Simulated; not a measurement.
**Reading a saddle point**

A first-order saddle point of C$_{4}$H$_{12}$Si, closed shell, PBE0-D4/def2-TZVP, with one imaginary mode of 1513i cm⁻¹:

```
atom    x (Å)    y (Å)    z (Å)
 Si1  -0.3199  -0.1998  -0.3115
  C2   1.5228   0.5808   0.6927
  C3   0.4368  -0.7209  -1.7954
  H4   1.3173   0.0185  -0.5258
  C5  -1.2942   1.3837  -0.2742
  C6  -0.7727  -1.4325   1.0050
  H7   2.0385   1.4715   0.3280
  H8   0.8603   0.8949   1.5052
  H9   2.2378  -0.1371   1.0976
 H10   0.7281  -1.7551  -1.9460
 H11   0.3898  -0.1154  -2.6942
 H12  -1.4427   1.7733   0.7346
 H13  -0.7991   2.1481  -0.8772
 H14  -2.2756   1.1976  -0.7205
 H15  -0.8968  -0.9822   1.9917
 H16  -0.0147  -2.2162   1.0681
 H17  -1.7159  -1.9094   0.7218
```

Basis: def2-TZVPP and def2-QZVPP; cores frozen in the correlated methods. Extrapolation: Hartree–Fock as exp(−7.88 √X), correlation as X^−2.97.

(1) Which contacts change along the imaginary mode, and what lies on either side? (A judgement: the text doesn't fix the answer.)

(2) Which side is lower, and how far does the saddle lie above each? (An estimate is asked for; the value comes from the calculation.)

T1 diagnostic: at most 0.012.

## Answers

(1) By the calculation: The step is C₄H₁₂Si (C[Si](C)(C)C) → C₃H₈Si (C=[Si](C)C) + CH₄, with the molecules in contact on both sides. Shortening one way: C2–H4; lengthening the same way: Si1–C2, C3–H4.
```csv
pair,one side (Å),saddle (Å),other side (Å)
C2–H4,3.28,1.36,1.09
Si1–C2,1.88,2.24,3.82
C3–H4,1.09,1.71,3.54
```

(2) Computed: The side with Si1–C2, C3–H4 short is lower by 2.195 eV; the saddle lies 4.050 eV above it and 1.855 eV above the other (CCSD(T) at an estimated basis limit (MP2 extrapolated from triple and quadruple zeta, plus CCSD(T) − MP2 in triple zeta); electronic energies).

For scale, one of the runs: CCSD(T)/def2-TZVPP, 334 basis functions, launched by `dft run in.yaml --threads 8 --pin off --events-out ev --progress --plain --max-ram 19148MiB`. Hardware: 8 CPU threads of an Intel Xeon 6975P-C, shared host. Wall time 66 s; peak host memory 17 GiB.
